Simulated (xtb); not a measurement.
The xtb input:
```
$ xtb mol.xyz --gfn 0 --json

# file mol.xyz
17

C      1.32272087     0.39661170    -0.60874745
C      0.65583113     1.35910106     0.01395122
C     -0.43951356     0.70426990     0.81546597
C     -1.46376090     0.19257323    -0.22539064
C     -0.68939898    -0.92502547    -0.94843992
C      0.68183838    -0.91412254    -0.23158024
C      0.24857962    -0.60772382     1.20556367
H      2.12640607     0.49233259    -1.31606908
H      0.78895133     2.42261564    -0.06724000
H     -0.87275457     1.30119303     1.61455339
H     -1.77485822     0.98803604    -0.90137047
H     -2.34972375    -0.19703434     0.27552267
H     -0.58178691    -0.73386547    -2.01538361
H     -1.17515213    -1.89223615    -0.82121665
H      1.28069447    -1.80677471    -0.39619861
H      1.09152160    -0.45950682     1.87923150
H     -0.43107726    -1.34886421     1.62323525
```

What is the computed total energy (xtb with GFN0-xTB)?

-20.2976 Eh

Estimate the HOMO-LUMO gap that GFN0-xTB returns for this input.

4.75 eV

Estimate the partial charges in atom order that GFN0-xTB returns for this input.

C1 -0.16, C2 -0.16, C3 0.08, C4 -0.16, C5 -0.16, C6 0.08, C7 -0.19, H8 0.09, H9 0.09, H10 0.02, H11 0.08, H12 0.07, H13 0.08, H14 0.07, H15 0.02, H16 0.08, H17 0.07
